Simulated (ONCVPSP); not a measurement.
## Which change was made? (Am, ONCV)

ONCVPSP 4.0.1 input, shortened (lines: element, Z, core and valence counts, functional; n l f; lmax; l rc ep ncon nbas qcut; lloc lpopt rc5 dvloc0; l nproj debl; icmod fcfact rcfact), PBE, scalar-relativistic:

```
  Am 95.00   14    3        4      upf
    1    0    2.00
    2    0    2.00
    2    1    6.00
    3    0    2.00
    3    1    6.00
    3    2   10.00
    4    0    2.00
    4    1    6.00
    4    2   10.00
    4    3   14.00
    5    0    2.00
    5    1    6.00
    5    2   10.00
    6    0    2.00
    5    3    7.00
    6    1    6.00
    7    0    2.00
    3
    0    3.15    0.00    3    7    1.70
    1    2.70    0.00    4    7    5.50
    2    3.15    0.27    4    7    3.50
    3    1.75    0.00    4    9    8.40
    4    5    1.45    0.00
    0    1    1.90
    1    2    0.50
    2    3    3.30
    3    3    0.40
    3    5.75    1.65
```

In the p channel the program set the typed energies aside and used -0.840, 0.250 Ha. In the d channel the program set the typed energies aside and used 0.050, 3.350, 6.650 Ha.

Cutoffs, loose and tight: the cutoffs (Ha) at which the residual kinetic energy of the hardest occupied pseudo-wave falls to 1 and 0.1 mHa per electron. They do not see the model core or the augmentation charge, which bear on the density cutoff. Test errors are all-electron minus pseudo excitation energies from the reference, over the configurations 5f7 6p6 7s1; 5f7 6p6 7s0; 5f6 6p6 7s0; 5f7 6p6 6d1 7s1; variants that change the core or the reference have their own tests. The largest error is taken over the tests solved by every variant that gives reliable tests at all, those not shown here included: 5f7 6p6 6d1 7s1; 5f7 6p6 7s0; 5f7 6p6 7s1.

The base gives: outcome: generated, projector energies reset by the program; cutoff, loose: 33 Ha; cutoff, tight: 55 Ha; bound ghosts: s; GHOST(+) flags above zero: d, f; largest test error (meV): -49.

(1) After one change the result is: outcome: generated, projector energies reset by the program; cutoff, loose: 108 Ha; cutoff, tight: 134 Ha; bound ghosts: s, f; GHOST(+) flags above zero: p, d; largest test error (meV): -39. Which change was it?
A. s: qcut 1.3; p: qcut 4.3; d: qcut 2.7; f: qcut 6.5
B. s: qcut 2.4; p: qcut 7.8; d: qcut 4.9; f: qcut 11.9
C. s: qcut 1.5; p: qcut 4.9; d: qcut 3.1; f: qcut 7.4

Results:

(1) A. The others give: s: qcut 2.4; p: qcut 7.8; d: qcut 4.9; f: qcut 11.9 → outcome: failed: ERROR pspot: first pseudo wave function has node, program will stop | s: qcut 1.5; p: qcut 4.9; d: qcut 3.1; f: qcut 7.4 → outcome: generated, projector energies reset by the program; cutoff, loose: 56 Ha; cutoff, tight: 113 Ha; bound ghosts: s, f; GHOST(+) flags above zero: p, d; largest test error (meV): -43.

Cost: 4 timed runs behind this (1 unconverged or failed) lasted 0.64 to 12 s of wall time each, on one thread (processor not recorded).
